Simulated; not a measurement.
Values are calculated unless marked as measured or tabulated.
The astatine ion At2+, configuration [Hg] 6p2 6f1 (not the ground configuration).

Code: a radial shooting solver on a logarithmic mesh with Libxc functionals. Model: scalar-relativistic Kohn-Sham, PBE, spin-unpolarised, spherical densities, finite nucleus; Fermi nuclear charge, rms radius 5.5391 fm.

Energy parts (eV):
total: -622000.26
kinetic: 710093.83
electron-nucleus: -1556020.43
Hartree: 235088.18
exchange-correlation: -11161.84

Orbitals (lengths in bohr, moments of r in powers of bohr; r(90%) holds 90 % of the orbital's charge):
orbital,occ.,eigenvalue (eV),r(90%)
1s,2,-95883.25,0.0281
2s,2,-17405.65,0.100
2p,6,-14813.90,0.0961
3s,2,-4266.466,0.243
3p,6,-3530.740,0.252
3d,10,-2812.942,0.237
4s,2,-1024.527,0.520
4p,6,-783.4547,0.562
4d,10,-514.5078,0.603
4f,14,-220.2896,0.657
5s,2,-211.9487,1.12
5p,6,-142.4068,1.28
5d,10,-65.0056,1.65
6s,2,-42.8309,2.64
6p,2,-28.0181,3.27
6f,1,-5.2805,10.9

The highest occupied level is 6f at -5.281 eV. The electron density at the nucleus is 3.807e+06 e/bohr^3 (large components only). Summed over all electrons, <r^2> = 111.9 bohr^2, which gives a Langevin (diamagnetic) susceptibility term of -88.6 x 10^-6 cm^3/mol.

The run behind this took 0.19 s of wall time on one thread (processor not recorded).
